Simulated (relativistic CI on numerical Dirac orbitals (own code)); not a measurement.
Sensitivity of the levels of Es⁷⁹⁺ to α and to the nuclear radius

Method of calculation: Dirac-Coulomb-Breit CI, orbitals from a KLI potential per configuration, derivatives by finite differences, unscaled Slater integrals, QED left out (own radial code, finite nucleus).

Configuration list (outside the closed core [Ne]): 3s²3p⁶3d², 3s²3p⁵3d³, 3s²3p⁴3d⁴, 3s3p⁶3d³, 3s3p⁵3d⁴, 3s²3p⁶3d4s, 3s²3p⁶3d4p, 3s²3p⁶4s². Levels of other configurations are missing.

With x = (α/α₀)² − 1 an excitation energy changes as ω = ω₀ + qx; K = 2q/ω₀ is the relative enhancement. Terms are leading LS components, so labels can repeat. The field-shift factor is F = δν/δ⟨r²⟩ for the transition from the lowest level.

Lowest level 3s²3p⁶3d² ³F2.

| Level | ω₀ (cm⁻¹) | q (cm⁻¹) | K | F (GHz/fm²) |
| --- | --- | --- | --- | --- |
| 3s²3p⁶3d² ³P0 | 293449 | 41970 | 0.286 | 7.01 |
| 3s²3p⁶3d² ³F3 | 2323838 | 2.456e+06 | 2.11 | 263 |
| 3s²3p⁶3d² ³P2 | 2445441 | 2.462e+06 | 2.01 | 261 |
| 3s²3p⁶3d² ¹G4 | 2484058 | 2.445e+06 | 1.97 | 266 |
| 3s²3p⁶3d² ³P1 | 2515605 | 2.488e+06 | 1.98 | 262 |
| 3s²3p⁵3d³ ³D°2 | 3330381 | 359600 | 0.216 | 184 |
| 3s²3p⁵3d³ ³P°1 | 3416640 | 389000 | 0.228 | 186 |
| 3s²3p⁵3d³ ³P°0 | 3443260 | 380700 | 0.221 | 179 |
| 3s²3p⁵3d³ ³F°3 | 3444709 | 346800 | 0.201 | 188 |
| 3s²3p⁶3d² ³F4 | 4738466 | 4.912e+06 | 2.07 | 526 |
| 3s²3p⁶3d² ¹D2 | 4847225 | 4.935e+06 | 2.04 | 525 |
| 3s²3p⁶3d² ¹S0 | 5125808 | 4.955e+06 | 1.93 | 537 |
| 3s²3p⁵3d³ ⁵F°3 | 5534493 | 2.795e+06 | 1.01 | 454 |
| 3s²3p⁵3d³ ⁵G°4 | 5599021 | 2.782e+06 | 0.994 | 460 |
| 3s²3p⁵3d³ ³P°2 | 5619843 | 2.799e+06 | 0.996 | 449 |
| 3s²3p⁵3d³ ⁵D°2 | 5668270 | 2.818e+06 | 0.994 | 448 |
| 3s²3p⁵3d³ ³H°6 | 5674897 | 2.726e+06 | 0.961 | 469 |
| 3s²3p⁵3d³ ⁵D°1 | 5675488 | 2.814e+06 | 0.992 | 433 |
| 3s²3p⁵3d³ ³G°5 | 5686579 | 2.755e+06 | 0.969 | 466 |
| 3s²3p⁵3d³ ³G°3 | 5702607 | 2.79e+06 | 0.979 | 444 |
| 3s²3p⁵3d³ ⁵D°0 | 5704492 | 2.81e+06 | 0.985 | 437 |
| 3s²3p⁵3d³ ³F°4 | 5706394 | 2.774e+06 | 0.972 | 443 |
| 3s²3p⁵3d³ ³G°4 | 5779817 | 2.775e+06 | 0.96 | 451 |

At this charge energies of transitions that change n are usually good to better than 1 %, and those within a shell (Δn = 0) to a few per cent.
